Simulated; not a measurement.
`C[N]([SiH3])[ZnH]` → `C[NH][ZnH]` + `[SiH2]` at 400 K and 1 bar (silylene loss).

Isolated molecules relaxed with PBE0-D4/def2-TZVP; ΔE leaves out vibrations. CCSD(T)/CBS adds triple-zeta CCSD(T) − MP2 to the extrapolated MP2 energy (def2 sets, frozen cores). This one scheme is used for every species. Scalar relativity is left out up to krypton.

| species | CCSD(T)/CBS energy (Eh) | H − E (kJ/mol) | S (J/(mol·K)) |
| --- | --- | --- | --- |
| `C[N]([SiH3])[ZnH]` | -2164.42679 | 230.3 | 391.3 |
| `C[NH][ZnH]` | -1874.12279 | 180.7 | 329.0 |
| `[SiH2]` | -290.19011 | 44.2 | 218.1 |

H − E and S are ideal-gas, rigid-rotor, harmonic terms from PBE0-D4/def2-TZVP. 1 Eh = 2625.50 kJ/mol, R = 8.31446 J/(mol·K).

**Question.** By hand: ΔE, ΔH, ΔS and ΔG.

**Answer.** ΔE = (-1874.12279) + (-290.19011) − (-2164.42679) = 0.11389 Eh = 299.0 kJ/mol. Δ(H − E) = 180.7 + 44.2 − 230.3 = -5.4, so ΔH = 293.6 kJ/mol. ΔS = 329.0 + 218.1 − 391.3 = 155.8 J/(mol·K). ΔG = 293.6 − 400 × (155.8)/1000 = 231.3 kJ/mol.

**Question.** By hand: the equilibrium constant, and the temperature at which ΔG would vanish if ΔH and ΔS stayed fixed.

**Answer.** log₁₀ K = −ΔG/(RT ln 10) = -30.2. ΔG = 0 at ΔH/ΔS = 1884 K.

The number of gas molecules changes by +1, which sets the sign of ΔS. A doubt of 5 kJ/mol in ΔE shifts log₁₀ K by 0.7 here. These are equilibria of isolated gas molecules and say nothing of rates. Largest T1 diagnostic: 0.015 (customary marks: 0.02 for closed shells, 0.045 for open ones).

Wall times of runs on species here (3 to 11 atoms): PBE0-D4/def2-TZVP relaxation (3 runs), 1.3 to 25 s each; PBE0-D4/def2-TZVP vibrational analysis (3 runs), 0.9 to 85 s each. They ran on 2 to 4 threads of Intel Xeon 6985P-C or Intel Xeon Platinum 8581C (where recorded). Some hosts were shared with other jobs. The program was a development build.
